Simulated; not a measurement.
Values are calculated unless marked as measured or tabulated.
Problem. The mean radii <r> (bohr) of the occupied orbitals of an atom or ion are listed with their occupations. Level of theory: non-relativistic Kohn-Sham, TPSS, spin-polarised, spherical densities, point nucleus; meta-GGA in the generalised Kohn-Sham scheme (a radial shooting solver on a logarithmic mesh with Libxc functionals).

orbital  occ.      <r>
1s down     1  0.01779
1s up       1  0.01779
2s up       1  0.07444
2s down     1  0.07441
2p up       3  0.06284
2p down     3  0.06281
3s up       1   0.1808
3s down     1   0.1809
3p up       3   0.1712
3p down     3   0.1714
3d up       5   0.1481
3d down     3   0.1483

Name the element and its charge. Open shells, if any, are filled with parallel spins first.

Solution. Z = 85, astatine, charge +59: At59+ in [Ar] 3d8. The 1s radius gives Z: for a bare nucleus <r> = 1.5/Z, 0.01765 bohr for Z = 85, and screening makes it slightly larger (0.01779 here). The occupations add up to 26, and the charge is Z minus that.

Timing: the run behind this needed 0.1 s of wall time on one thread (processor not recorded).
